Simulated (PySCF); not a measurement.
Cl$_{2}$Pb, charge +1, doublet, at a GFN2-xTB geometry (such geometries of metal compounds can be far from the true shape) (a state made from the parent by changing its charge; the spin is typed, not shown lowest) (core potentials on Pb).

Here is a job for PySCF.
```python
from pyscf import gto, scf, dft

mol = gto.M(
    atom='''
Pb    0.010156   -0.015659    0.634723
Cl    0.889491    1.051078   -1.520427
Cl   -0.938478   -0.975544   -1.541178
''',
    basis='def2-svp',
    ecp={'Pb': 'def2-svp'},
    charge=1,
    spin=1,
    verbose=3,
)

mf = dft.UKS(mol)
mf.xc = 'camb3lyp'
mf.kernel()
mf.analyze()
```

**Question.** What does this run give for the total energy, number of basis functions?

**Answer.** 
```yaml
total_energy: -1112.723252 Ha
number_of_basis_functions: 62
```

These values belong to the state on which the SCF converged, which isn't shown to be the lowest.

**Question.** Roughly what does it cost on one core?

**Answer.** around 10 core-seconds (rough).
